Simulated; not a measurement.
A made-up structure of CH4BClSi, closed shell:

B1  (-0.476, 1.524, -0.596)
Si2  (-0.510, -0.061, -0.388)
C3  (0.577, -0.561, 0.697)
Cl4  (-1.262, -1.451, -1.940)
H5  (-0.723, 2.519, -0.535)
H6  (0.999, 0.236, 1.452)
H7  (1.435, -0.946, 0.068)
H8  (-0.040, -1.260, 1.243)
(Å)

It is relaxed with PBE-D4/def2-SVP and then PBE0-D4/def2-TZVP. Atoms count as bonded within 1.22 times the sum of their covalent radii (H–H: 0.88 Å). The end point is not checked to be a true minimum.

**Question.** Does its bonding change? (Judge from chemistry; the calculation decides.)

**Answer.** By the calculation: No: no bond forms or breaks.

Where it ends: The first stage lowers the energy by 3.21 eV in 10 steps. It ends as CH₄BClSi ([BH][Si]([CH3])[Cl]):
B1  (-0.654, 1.815, -0.784)
Si2  (-0.517, 0.030, -0.409)
C3  (0.663, -0.764, 0.786)
Cl4  (-1.205, -1.264, -1.845)
H5  (-0.994, 2.943, -0.844)
H6  (1.042, -0.006, 1.474)
H7  (1.506, -1.214, 0.257)
H8  (0.159, -1.540, 1.365)
(Å)

Labels in which every atom is bracketed show which atoms are joined, not bond orders.

For scale, one of the runs: PBE0-D4/def2-TZVP relaxation, 160 basis functions, launched by `dft run in.yaml --threads 2 --pin off --events-out ev --progress --plain --max-ram 4352MiB`. The run took about 40 s on 2 CPU threads of an Arm Neoverse V2 (shared host).
